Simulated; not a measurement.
# Reading a saddle point

A first-order saddle point of CH₆ClFSi, closed shell, PBE0-D4/def2-TZVP, with one imaginary mode of 379i cm⁻¹:

```xyz
10
angstrom
Si -0.5100 0.1132 -0.5294
Cl 1.7380 0.6775 -1.3017
H -0.6511 -0.5224 -1.8601
H -1.8787 0.6291 -0.2561
C 0.0322 -0.9887 0.8554
H 0.9080 1.7995 -0.3991
F -0.0265 1.9249 0.0534
H -0.8074 -1.6271 1.1458
H 0.8778 -1.6117 0.5657
H 0.3177 -0.3944 1.7261
```

Computed with an electronic-structure code (basis: def2-TZVPP and def2-QZVPP); correlated methods freeze the cores. Extrapolation: Hartree–Fock as exp(−7.88 √X), correlation as X^−2.97.

Which contacts change along the imaginary mode, and what lies on either side? (Judge from chemistry; the calculation decides.)

The calculation gives: The step is CH₅ClSi ([CH3][SiH2][Cl]) + HF → CH₅FSi ([CH3][SiH2][F]) + HCl, with the molecules in contact on both sides. Shortening one way: Si1–F7, Cl2–H6; lengthening the same way: Si1–Cl2, H6–F7.
```json
{"pair": "Si1–F7", "one side (Å)": "3.65", "saddle (Å)": "1.96", "other side (Å)": "1.62"}
{"pair": "Cl2–H6", "one side (Å)": "2.21", "saddle (Å)": "1.66", "other side (Å)": "1.29"}
{"pair": "Si1–Cl2", "one side (Å)": "2.09", "saddle (Å)": "2.44", "other side (Å)": "4.26"}
{"pair": "H6–F7", "one side (Å)": "0.93", "saddle (Å)": "1.05", "other side (Å)": "1.97"}
```

Which side is lower, and how far does the saddle lie above each? (To be estimated.)

By the calculation: The side with Si1–F7, Cl2–H6 short is lower by 0.321 eV; the saddle lies 1.704 eV above it and 1.383 eV above the other (CCSD(T) at an estimated basis limit (MP2 extrapolated from triple and quadruple zeta, plus CCSD(T) − MP2 in triple zeta); electronic energies).

The T1 diagnostic stays at or below 0.011.

Labels in which every atom is bracketed show which atoms are joined, not bond orders.

For scale, one of the runs: CCSD(T)/def2-TZVPP, 230 basis functions, launched by `dft run in.yaml --threads 4 --pin off --events-out ev --progress --plain --max-ram 9574MiB`. The run took 2.7 min on 4 CPU threads of an AMD EPYC (shared host), with 3.8 GiB of host memory at its peak.
